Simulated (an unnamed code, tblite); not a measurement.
Forces on trans-Cu(NH3)2(malonaldehydate)2 (C₆H₁₂CuN₂O₄) at its PBE-D4/def2-SVP geometry. The state is a doublet with charge 0.

The xTB rows come from tblite. Single mean-field runs in def2-TZVP are fitted with def2-universal-jkfit.

GFN1-xTB (tblite), largest force 1.56 eV/Å:

```xyz
25
positions Å, forces eV/Å
C     2.486    0.036    1.536   -0.049   -0.069   -0.483
C     1.800    0.203    2.759   -0.134   -0.148   -0.190
C     0.394    0.164    2.891   -0.425   -0.045   -0.239
C    -2.488   -0.036   -1.535    0.058    0.072    0.476
C    -1.802   -0.202   -2.759    0.137    0.145    0.187
C    -0.396   -0.164   -2.891    0.428    0.050    0.239
Cu   -0.001    0.000    0.000    0.000    0.001    0.001
N    -0.146   -2.315   -0.011   -0.060   -1.463    0.036
N     0.148    2.314    0.010    0.064    1.465   -0.038
O     2.000   -0.115    0.377    0.388    0.158    1.498
O    -0.477    0.037    1.983    1.222    0.107    0.960
O    -2.002    0.115   -0.376   -0.385   -0.158   -1.489
O     0.476   -0.036   -1.982   -1.224   -0.110   -0.961
H    -0.691   -2.712   -0.787    0.406    0.389    0.572
H    -0.578   -2.657    0.858    0.323    0.337   -0.629
H     0.792   -2.733   -0.064   -0.675    0.391    0.044
H     0.685    2.712    0.792   -0.401   -0.390   -0.576
H    -0.789    2.737    0.050    0.675   -0.396   -0.034
H     0.592    2.652   -0.854   -0.332   -0.334    0.624
H     3.606    0.029    1.602   -0.461    0.039    0.071
H     2.400    0.317    3.674   -0.318   -0.056   -0.485
H     0.002    0.251    3.939    0.255   -0.006   -0.394
H    -3.607   -0.028   -1.601    0.446   -0.040   -0.070
H    -2.402   -0.316   -3.673    0.318    0.056    0.484
H    -0.003   -0.250   -3.938   -0.255    0.005    0.394
```

GFN2-xTB (tblite), largest force 1.28 eV/Å:

```
C -0.641 -0.023 -0.363
C -0.054 -0.130 -0.068
C -0.074 -0.057 -0.732
C 0.649 0.025 0.358
C 0.057 0.127 0.065
C 0.076 0.061 0.732
Cu 0.000 0.001 0.000
N -0.041 -1.207 0.043
N 0.044 1.209 -0.044
O 0.466 0.140 1.179
O 0.898 0.114 0.901
O -0.463 -0.140 -1.170
O -0.900 -0.117 -0.903
H 0.264 0.376 0.362
H 0.194 0.343 -0.397
H -0.410 0.374 0.012
H -0.262 -0.376 -0.364
H 0.411 -0.378 -0.005
H -0.199 -0.340 0.393
H -0.592 0.019 -0.005
H -0.377 -0.064 -0.575
H 0.237 -0.033 -0.543
H 0.578 -0.020 0.006
H 0.378 0.063 0.575
H -0.238 0.032 0.544
```

PBE-D4/def2-TZVP (unnamed code), largest force 0.52 eV/Å:

```
C 0.149 0.034 0.257
C -0.021 -0.027 -0.027
C 0.176 0.033 0.238
C -0.139 -0.030 -0.263
C 0.024 0.024 0.024
C -0.174 -0.028 -0.238
Cu 0.000 0.001 0.000
N -0.018 -0.521 0.019
N 0.018 0.523 -0.019
O 0.003 0.009 0.051
O 0.047 0.007 0.025
O -0.001 -0.009 -0.042
O -0.049 -0.010 -0.026
H 0.112 0.133 0.156
H 0.084 0.120 -0.178
H -0.184 0.133 0.005
H -0.112 -0.133 -0.157
H 0.186 -0.136 -0.002
H -0.086 -0.119 0.175
H -0.310 0.001 -0.041
H -0.178 -0.033 -0.272
H 0.088 -0.025 -0.300
H 0.294 -0.002 0.042
H 0.179 0.033 0.272
H -0.089 0.023 0.301
```

Wall-clock times with 25 atoms in the input: PBE-D4/def2-TZVP single point in the unnamed code, 8 s on one NVIDIA H100 GPU, with 2 threads of AMD EPYC 7R13. The hosts and some GPUs were shared, and the unnamed code was a development build.
